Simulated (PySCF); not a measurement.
An excited-state job on `C[AsH2+][GaH2-][F]`.

Computed with TDDFT PBE0/def2-SVPD, vertical, gas phase, core orbitals frozen in the response (PySCF 2.14.0, density-fitted response routines). Geometry: GFN2-xTB. The input is one job of a driver script: a line of settings, then coordinates in Å.

Command:
```bash
OMP_NUM_THREADS=1 python probes_run.py task.json out
```

Input:
```
{"job": {"kind": "uv", "xc": "PBE0", "basis": "def2-SVPD", "nstates": 6, "ntriplets": 2}, "charge": 0, "multiplicity": 1}
C     -1.297106     0.238322    -0.655506
As    -0.295790    -1.055801     0.420061
Ga     1.868274     0.622109     0.617566
F      2.092463     0.685995    -1.116522
H     -0.708695     0.473443    -1.544985
H     -1.415249     1.160806    -0.081275
H     -2.278803    -0.129300    -0.955794
H     -0.570876    -2.255677    -0.434925
H     -1.418771    -1.430998     1.343449
H      1.041242     1.814034     1.156899
H      2.988735    -0.120263     1.364789
```

Problem. Give the output.

Solution. 
```
coarse grid: 42536 points
cycle   1  E = -4301.5228866893  dE = -1.249e+00  |g| = 7.738e-01  |ddm| = 3.832e+00
cycle   2  E = -4301.3002655456  dE =  2.226e-01  |g| = 1.396e+00  |ddm| = 1.605e+00
cycle   3  E = -4301.6145710073  dE = -3.143e-01  |g| = 1.616e-01  |ddm| = 1.018e+00
cycle   4  E = -4301.6183957264  dE = -3.825e-03  |g| = 3.979e-02  |ddm| = 1.521e-01
cycle   5  E = -4301.6186240210  dE = -2.283e-04  |g| = 7.281e-03  |ddm| = 3.795e-02
cycle   6  E = -4301.6186365928  dE = -1.257e-05  |g| = 1.864e-03  |ddm| = 9.293e-03
cycle   7  E = -4301.6186374143  dE = -8.215e-07  |g| = 6.209e-04  |ddm| = 2.520e-03
final grid: 86784 points
cycle   8  E = -4301.6186816659  dE = -1.215e-08  |g| = 7.768e-04  |ddm| = 3.440e-03
cycle   9  E = -4301.6186815701  dE =  9.573e-08  |g| = 1.027e-03  |ddm| = 1.731e-03
cycle  10  E = -4301.6186817870  dE = -2.169e-07  |g| = 3.693e-05  |ddm| = 9.692e-04
cycle  11  E = -4301.6186817873  dE = -2.765e-10  |g| = 1.213e-05  |ddm| = 4.232e-05
converged SCF energy = -4301.6186817873

Static polarisability (au): isotropic 76.868, principal 64.846 76.182 89.576

Singlet excitations
state   eV       nm        f      main configurations
  1   6.0811    203.9   0.00881   H->L 0.96
  2   6.5837    188.3   0.01523   H->L+1 0.88, H-1->L 0.10
  3   6.6818    185.6   0.28217   H-1->L 0.83, H->L+1 0.09
  4   6.9282    179.0   0.02564   H-1->L+1 0.96
  5   7.3643    168.4   0.07165   H->L+2 0.92
  6   7.4506    166.4   0.08201   H-1->L+2 0.88

Triplet excitations (Tamm-Dancoff, eV): 5.4883 5.6416
```

The SCF starts on a coarse grid where the log names one; the energy can jump when the final grid takes over, and dE then counts from the start density on the new grid. H and L stand for HOMO and LUMO; the number after each pair is its weight.

Problem. Give the mean polarisability as a volume in Å³, and the ratio of the largest to the smallest principal value.

Solution. 76.868 au × 0.148185 = 11.39 Å³; 89.576/64.846 = 1.38.

In short: HOMO -8.16 eV, LUMO -0.92 eV; lowest singlet 6.08 eV; lowest triplet 5.49 eV (Tamm–Dancoff); mean polarisability 76.9 au.

 Relativistic effects, spin–orbit coupling among them, are left out although an element past zinc is present.

The run took 15 s of wall time on one thread of an x86-64 server (shared host).

One conformer stands for the species.
Labels such as C1 count atoms from 1, the log's own numbers from 0.
